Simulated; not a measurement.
The numbers below are computed, except where a source is named.
Coulomb parameter of the 5f shell of the berkelium ion Bk3+ in the model configuration [Rn] 5f7 6d1, as a second difference U = [E(n + 0.5) + E(n - 0.5) - 2 E(n)] / (0.5)^2 with all orbitals relaxed. "Bare": the charge of the atom changes with n. "Screened": the 6d shell takes up the change at fixed total charge, which measures U(5f,5f) + U(6d,6d) - 2 U(5f,6d). Code: a radial shooting solver on a logarithmic mesh with Libxc functionals. Model: scalar-relativistic Kohn-Sham, r2SCAN, spin-unpolarised, spherical densities, finite nucleus; meta-GGA in the generalised Kohn-Sham scheme; Fermi nuclear charge, rms radius 5.82 fm (estimated from 0.836 A^(1/3) + 0.57 fm).

| case | configuration | E - E(n) (eV) |
|---|---|---|
| start | [Rn] 5f7 6d1 | 0.000 |
| bare +0.5 | [Rn] 5f7.5 6d1 | -16.165 |
| bare -0.5 | [Rn] 5f6.5 6d1 | 20.009 |
| screened +0.5 | [Rn] 5f7.5 6d0.5 | -5.497 |
| screened -0.5 | [Rn] 5f6.5 6d1.5 | 6.199 |

U(bare) = 15.375 eV, U(screened by 6d) = 2.806 eV, against the Slater integral F0(5f,5f) = 22.034 eV with frozen orbitals.

Run times: 5 timed runs behind this needed 0.12 to 0.13 s of wall time each (median 0.13 s), on one thread (processor not recorded).
